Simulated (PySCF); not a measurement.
CH2Cl5Si2, charge +1, triplet, at a GFN2-xTB geometry of the parent state (a state made from the parent by changing its charge; the spin is typed, not shown lowest); DF-PBE0/3-21G run with PySCF.

PySCF was given this input:
```python
from pyscf import gto, scf, dft

mol = gto.Mole()
mol.atom = '''
    Cl    3.415259   -1.344099   -0.270851
    Si    1.746699   -0.280880   -0.751863
    Cl    1.944996    1.609558   -0.040479
    C     0.240155   -1.158869    0.052580
    Si   -1.358186   -0.126080    0.188537
    Cl   -1.198502    1.186959    1.710293
    Cl   -2.914728   -1.364568    0.550883
    Cl   -1.685546    0.865180   -1.536839
    H     0.033142   -2.072810   -0.503208
    H     0.541630   -1.478046    1.053182
'''
mol.basis = '3-21g'
mol.charge = 1
mol.spin = 2
mol.verbose = 4
mol.build()

mf = dft.UKS(mol)
mf.xc = 'pbe0'
mf = mf.density_fit(auxbasis='def2-universal-jkfit')
mf.kernel()
mf.analyze()
```

The log (banner, timings and long lists left out):

```
PySCF version 2.14.0

[INPUT] verbose = 4
[INPUT] num. atoms = 10
[INPUT] num. electrons = 120
[INPUT] charge = 1
[INPUT] spin (= nelec alpha-beta = 2S) = 2
[INPUT] symmetry False subgroup None
[INPUT] Mole.unit = angstrom
[INPUT] Symbol           X                Y                Z      unit          X                Y                Z       unit  Magmom
[...]
nuclear repulsion = 1036.54306176502
number of shells = 58
number of NR pGTOs = 210
number of NR cGTOs = 104
basis = 3-21g
ecp = {}

******** <class 'pyscf.df.df_jk.DFUKS'> ********
method = DFUKS
initial guess = minao
damping factor = 0
level_shift factor = 0
DIIS = <class 'pyscf.scf.diis.CDIIS'>
diis_start_cycle = 1
diis_space = 8
diis_damp = 0
SCF conv_tol = 1e-09
SCF conv_tol_grad = None
SCF max_cycles = 50
direct_scf = False
number electrons alpha = 61  beta = 59
XC library pyscf.dft.libxc version 7.1.2
    S. Lehtola, C. Steigemann, M. J. T. Oliveira, and M. A. L. Marques,  SoftwareX 7, 1–5 (2018)
XC functionals = pbe0
    C. Adamo and V. Barone,  J. Chem. Phys. 110, 6158 (1999)
    M. Ernzerhof and G. E. Scuseria,  J. Chem. Phys. 110, 5029 (1999)
radial grids:
    Treutler-Ahlrichs [JCP 102, 346 (1995); DOI:10.1063/1.469408] (M4) radial grids

becke partition: Becke, JCP 88, 2547 (1988); DOI:10.1063/1.454033
pruning grids: <function nwchem_prune>
grids dens level: 3
symmetrized grids: False
atomic radii adjust function: <function treutler_atomic_radii_adjust>
small_rho_cutoff = 0
Set gradient conv threshold to 3.16228e-05
tot grids = 166496
******** <class 'pyscf.df.df.DF'> ********
auxbasis = def2-universal-jkfit
init E= -2903.34816342011

cycle= 1 E= -2903.46488155135  delta_E= -0.117  |g|= 0.444  |ddm|= 2.57

cycle= 2 E= -2903.17033292465  delta_E= 0.295  |g|= 0.812  |ddm|= 2.28

cycle= 3 E= -2903.60310906333  delta_E= -0.433  |g|= 0.223  |ddm|= 1.63

cycle= 4 E= -2903.63737218019  delta_E= -0.0343  |g|= 0.0616  |ddm|= 0.507

cycle= 5 E= -2903.63903607241  delta_E= -0.00166  |g|= 0.042  |ddm|= 0.177

cycle= 6 E= -2903.6402838756  delta_E= -0.00125  |g|= 0.00609  |ddm|= 0.081

cycle= 7 E= -2903.64036005725  delta_E= -7.62e-05  |g|= 0.00315  |ddm|= 0.0277

cycle= 8 E= -2903.64040004763  delta_E= -4e-05  |g|= 0.00246  |ddm|= 0.0223

cycle= 9 E= -2903.64043171873  delta_E= -3.17e-05  |g|= 0.00152  |ddm|= 0.0191

cycle= 10 E= -2903.64045301749  delta_E= -2.13e-05  |g|= 0.000993  |ddm|= 0.0153

cycle= 11 E= -2903.64048358997  delta_E= -3.06e-05  |g|= 0.000915  |ddm|= 0.0258

cycle= 12 E= -2903.64050948225  delta_E= -2.59e-05  |g|= 0.000731  |ddm|= 0.0258

cycle= 13 E= -2903.64053673237  delta_E= -2.73e-05  |g|= 0.000759  |ddm|= 0.0341

cycle= 14 E= -2903.64056066268  delta_E= -2.39e-05  |g|= 0.000687  |ddm|= 0.0452

cycle= 15 E= -2903.64056337212  delta_E= -2.71e-06  |g|= 0.000326  |ddm|= 0.00696

cycle= 16 E= -2903.6405681992  delta_E= -4.83e-06  |g|= 0.000403  |ddm|= 0.0201

cycle= 17 E= -2903.64056978799  delta_E= -1.59e-06  |g|= 0.00022  |ddm|= 0.0114

cycle= 18 E= -2903.6405700746  delta_E= -2.87e-07  |g|= 0.00035  |ddm|= 0.00863

cycle= 19 E= -2903.64057025225  delta_E= -1.78e-07  |g|= 0.000101  |ddm|= 0.00231

cycle= 20 E= -2903.64057023837  delta_E= 1.39e-08  |g|= 0.000138  |ddm|= 0.00291

cycle= 21 E= -2903.64057028248  delta_E= -4.41e-08  |g|= 3.82e-05  |ddm|= 0.00179

cycle= 22 E= -2903.64057029167  delta_E= -9.19e-09  |g|= 3.47e-05  |ddm|= 0.000745

cycle= 23 E= -2903.64057030024  delta_E= -8.57e-09  |g|= 2.15e-05  |ddm|= 0.000516

cycle= 24 E= -2903.64057030563  delta_E= -5.39e-09  |g|= 1.24e-05  |ddm|= 0.000806

cycle= 25 E= -2903.64057030727  delta_E= -1.63e-09  |g|= 6.57e-06  |ddm|= 0.000348

cycle= 26 E= -2903.64057030775  delta_E= -4.85e-10  |g|= 6.2e-06  |ddm|= 0.000187

Extra cycle  E= -2903.64057030784  delta_E= -9.37e-11  |g|= 1.05e-05  |ddm|= 5.05e-05
converged SCF energy = -2903.64057030784  <S^2> = 2.0046008  2S+1 = 3.0030657
**** SCF Summaries ****
Total Energy =                       -2903.640570307843518
[...]
spin_pop of  2 Cl 2py       0.00000
spin_pop of  2 Cl 2pz       0.00000
spin_pop of  2 Cl 3px       0.10034
spin_pop of  2 Cl 3py       0.02643
spin_pop of  2 Cl 3pz       0.08941
spin_pop of  2 Cl 4px       0.00013
spin_pop of  2 Cl 4py       0.00027
spin_pop of  2 Cl 4pz       0.00087
spin_pop of  3 C 1s       -0.00001
spin_pop of  3 C 2s        0.01461
spin_pop of  3 C 3s       -0.00007
spin_pop of  3 C 2px       0.25080
spin_pop of  3 C 2py       0.01334
spin_pop of  3 C 2pz       0.03266
spin_pop of  3 C 3px       0.00150
spin_pop of  3 C 3py      -0.00034
spin_pop of  3 C 3pz       0.00008
spin_pop of  4 Si 1s        0.00000
spin_pop of  4 Si 2s        0.00000
spin_pop of  4 Si 3s       -0.00738
spin_pop of  4 Si 4s        0.00014
spin_pop of  4 Si 2px       0.00000
spin_pop of  4 Si 2py       0.00000
spin_pop of  4 Si 2pz       0.00000
spin_pop of  4 Si 3px      -0.00666
spin_pop of  4 Si 3py      -0.00846
spin_pop of  4 Si 3pz      -0.00527
spin_pop of  4 Si 4px       0.00196
spin_pop of  4 Si 4py       0.00078
spin_pop of  4 Si 4pz      -0.00015
spin_pop of  5 Cl 1s        0.00000
spin_pop of  5 Cl 2s       -0.00000
spin_pop of  5 Cl 3s        0.00045
spin_pop of  5 Cl 4s       -0.00010
spin_pop of  5 Cl 2px       0.00001
spin_pop of  5 Cl 2py       0.00000
spin_pop of  5 Cl 2pz       0.00000
spin_pop of  5 Cl 3px       0.13383
spin_pop of  5 Cl 3py       0.00292
spin_pop of  5 Cl 3pz       0.02315
spin_pop of  5 Cl 4px       0.00014
spin_pop of  5 Cl 4py       0.00001
spin_pop of  5 Cl 4pz       0.00007
spin_pop of  6 Cl 1s        0.00000
spin_pop of  6 Cl 2s       -0.00000
spin_pop of  6 Cl 3s        0.00002
spin_pop of  6 Cl 4s       -0.00013
spin_pop of  6 Cl 2px       0.00001
spin_pop of  6 Cl 2py       0.00000
spin_pop of  6 Cl 2pz       0.00000
spin_pop of  6 Cl 3px       0.16777
spin_pop of  6 Cl 3py       0.02253
spin_pop of  6 Cl 3pz       0.01346
spin_pop of  6 Cl 4px       0.00027
spin_pop of  6 Cl 4py       0.00004
spin_pop of  6 Cl 4pz       0.00002
spin_pop of  7 Cl 1s        0.00000
spin_pop of  7 Cl 2s       -0.00000
spin_pop of  7 Cl 3s       -0.00009
spin_pop of  7 Cl 4s       -0.00005
spin_pop of  7 Cl 2px       0.00000
spin_pop of  7 Cl 2py       0.00000
spin_pop of  7 Cl 2pz       0.00000
spin_pop of  7 Cl 3px       0.00619
spin_pop of  7 Cl 3py       0.05154
spin_pop of  7 Cl 3pz      -0.00051
spin_pop of  7 Cl 4px      -0.00003
spin_pop of  7 Cl 4py       0.00003
spin_pop of  7 Cl 4pz       0.00000
spin_pop of  8 H 1s       -0.00905
spin_pop of  8 H 2s        0.00013
spin_pop of  9 H 1s        0.00669
spin_pop of  9 H 2s        0.00040
 ** Mulliken Spin Density (per atom)  **
spin density of  0 Cl =      0.32105
spin density of  1 Si =      0.75277
spin density of  2 Cl =      0.21890
spin density of  3 C =      0.31257
spin density of  4 Si =     -0.02503
spin density of  5 Cl =      0.16049
spin density of  6 Cl =      0.20398
spin density of  7 Cl =      0.05710
spin density of  8 H =     -0.00892
spin density of  9 H =      0.00709
 ** Mulliken pop alpha/beta on meta-lowdin orthogonal AOs **
 ** Mulliken pop       alpha | beta **
In total            61.00000 | 59.00000
 ** Mulliken atomic charges   ( Nelec_alpha | Nelec_beta ) **
charge of  0Cl =     -0.00157  (     8.66131      8.34026 )
charge of  1Si =      0.64838  (     7.05219      6.29943 )
charge of  2Cl =     -0.06567  (     8.64228      8.42339 )
charge of  3C =     -0.57668  (     3.44462      3.13205 )
charge of  4Si =      0.81438  (     6.58030      6.60532 )
charge of  5Cl =     -0.05413  (     8.60731      8.44682 )
charge of  6Cl =     -0.03006  (     8.61702      8.41304 )
charge of  7Cl =     -0.11810  (     8.58760      8.53050 )
charge of  8H =      0.19486  (     0.39811      0.40703 )
charge of  9H =      0.18858  (     0.40925      0.40217 )

WARN: System has nonzero charge 1; the dipole moment is origin-dependent.
Location of origin: [0. 0. 0.]

Dipole moment(X, Y, Z, Debye):  1.01566, -3.23112, -0.15384
```
